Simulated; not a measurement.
Mc, configuration [Rn] 5f14 6d10 7s2 7p3 (a chosen configuration; the ground configuration is not known).

All-electron calculation, non-relativistic Kohn-Sham, r2SCAN, spin-polarised, spherical densities, point nucleus; open shells are filled with parallel spins first (spin-orbit coupling, left out, can overturn this in heavy ions); meta-GGA in the generalised Kohn-Sham scheme; relativity is left out, which matters for an element this heavy. Program: a radial shooting solver on a logarithmic mesh with Libxc functionals.

Energy parts (eV):
part                       energy
total                 -1186145.36
kinetic                1185958.73
electron-nucleus      -2808815.97
Hartree                 453756.31
exchange-correlation    -17044.44

Orbitals (lengths in bohr, moments of r in powers of bohr; r(90%) holds 90 % of the orbital's charge):
orbital  occ.  eigenvalue (eV)      <r^2>  r(90%)
1s up       1        -159795.9  0.0002303  0.0233
1s down     1        -159795.9  0.0002303  0.0233
2s up       1        -29057.54   0.003478  0.0834
2s down     1        -29057.55   0.003478  0.0834
2p up       3        -28307.68   0.002540  0.0738
2p down     3        -28307.66   0.002540  0.0738
3s up       1        -7926.096    0.02027   0.194
3s down     1        -7926.093    0.02027   0.194
3p up       3        -7542.057    0.01831   0.187
3p down     3        -7542.044    0.01831   0.187
3d up       5        -6824.564    0.01359   0.166
3d down     5        -6824.550    0.01359   0.166
4s up       1        -2287.710    0.08427   0.388
4s down     1        -2287.695    0.08427   0.388
4p up       3        -2096.420    0.08286   0.387
4p down     3        -2096.400    0.08286   0.387
4d up       5        -1736.906    0.07830   0.383
4d down     5        -1736.885    0.07830   0.383
4f up       7        -1231.013    0.06596   0.362
4f down     7        -1230.994    0.06596   0.362
5s up       1        -588.3142     0.3149   0.743
5s down     1        -588.2678     0.3149   0.743
5p up       3        -502.5874     0.3294   0.764
5p down     3        -502.5388     0.3294   0.764
5d up       5        -346.1320     0.3645   0.813
5d down     5        -346.0778     0.3644   0.813
5f up       7        -143.6557     0.4585   0.937
5f down     7        -143.5843     0.4584   0.937
6s up       1        -107.4368      1.318    1.53
6s down     1        -107.3239      1.320    1.53
6p up       3         -77.5015      1.520    1.65
6p down     3         -77.4138      1.519    1.65
6d up       5         -28.9186      2.313    2.09
6d down     5         -28.7216      2.265    2.06
7s up       1         -11.2547      8.588    4.00
7s down     1          -9.0597      8.309    3.94
7p up       3          -5.4007      12.50    4.88
7p down     0          -2.9476      11.87    4.74

The highest occupied level is 7p up at -5.401 eV. The spin density at the nucleus is -2.604 e/bohr^3 (1s -0.141, 2s 0.021, 3s 0.063, 4s 0.045, 5s 0.098, 6s 0.642, 7s -3.332). Virial ratio -V/T = 2.00016. Spin moment in Bohr magnetons: 3. The density falls to 0.001 e/bohr^3 at r = 5.09 bohr.

Timing: the run behind this took 0.23 s of wall time on one thread (processor not recorded).
